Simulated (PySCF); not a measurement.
# The third ionisation energy along the halogens

Calculated with PySCF 2.14 from differences of total energies of unrestricted determinants, without spin-orbit coupling. Values in eV. The last column holds reference values (NIST; (s) semi-empirical, (t) theoretical, else measured). Unmarked ones compare directly (S terms, centres of terms, or small fine structure); those marked * lie between the lowest fine-structure levels and include a spin-orbit shift.

```csv
element,configurations,UHF,CCSD(T) (valence),LDA,PBE,PBE0,r2SCAN,reference
"F (aug-cc-pVTZ, non-relativistic)",[He] 2s2 2p3 → [He] 2s2 2p2,62.241,62.603,63.154,62.831,62.911,63.154,62.708 (s) *
"Cl (aug-cc-pV(T+d)Z, non-relativistic)",[Ne] 3s2 3p3 → [Ne] 3s2 3p2,38.963,39.577,39.667,39.584,39.667,39.832,39.8 ± 0.11 (s) *
"Br (aug-cc-pVTZ-PP with ECP10MDF, ECP)",[Ar] 3d10 4s2 4p3 → [Ar] 3d10 4s2 4p2,34.637,35.157,35.186,35.017,35.152,35.395,34.871 ± 0.019 *
"I (aug-cc-pVTZ-PP with ECP28MDF, ECP)",[Kr] 4d10 5s2 5p3 → [Kr] 4d10 5s2 5p2,29.856,30.300,30.485,30.281,30.399,30.571,29.57 ± 0.025 *
"At (aug-cc-pVTZ-PP with ECP60MDF, ECP)",[Xe] 4f14 5d10 6s2 6p3 → [Xe] 4f14 5d10 6s2 6p2,28.233,28.616,28.852,28.626,28.743,28.881,26.58 ± 0.05 (s) *
```

For At a determinant mixes LS terms or the coupling is close to jj, so these rows are model values.

"Valence" correlates the outer s and p shells and, in groups 3 to 12 and the f block, the outer d or f shell, open or full, or the next shell where the ion has no valence electron left; the wider scheme adds the next inner shell.
